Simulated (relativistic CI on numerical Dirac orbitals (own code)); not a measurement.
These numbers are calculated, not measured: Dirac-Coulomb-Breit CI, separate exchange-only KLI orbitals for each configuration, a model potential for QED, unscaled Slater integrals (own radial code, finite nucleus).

The strongest absorption lines from the ground level of an ion, among the configurations computed and to levels below about 469 eV (vacuum wavelength in Å, gf): 35.483 (0.56), 36.055 (2.3), 50.533 (4.3), 50.546 (3), 50.570 (7), 63.206 (1.2), 79.026 (5.5), 80.534 (2.7).

**Question.** Which ion is it?
A. Es XXXI
B. Es XXXV
C. No XXXVI
D. Es XXXIII

**Answer.** D. Es XXXIII has 67 electrons and the ground level 4f14 5s2 5p5 2P°_3/2; the strongest line goes to 4f14 5s2 5p4 5d 2D_5/2. The pattern of lines fixes the number of electrons, and along that sequence the line energies rise steadily with the charge (about as its square where n changes within one kind of shell, about linearly where n is kept but much faster in heavy ions where fine structure, which grows about as Z⁴, sets the gap, and irregularly where shells cross), which fixes Z. Configurations outside the model, such as inner-shell arrays, can give stronger lines. At this charge energies of transitions that change n are usually good to better than 1 %, and those within a shell (Δn = 0) to a few per cent.

LS names give the leading component of a level, which can be under half, so a name can repeat, a term be missing and a line seem to break the LS rules.

Timing: the run behind this took 1.9 s on one thread of Intel Xeon Platinum 8259CL (Skylake/Cascade Lake). The host was shared with other jobs.
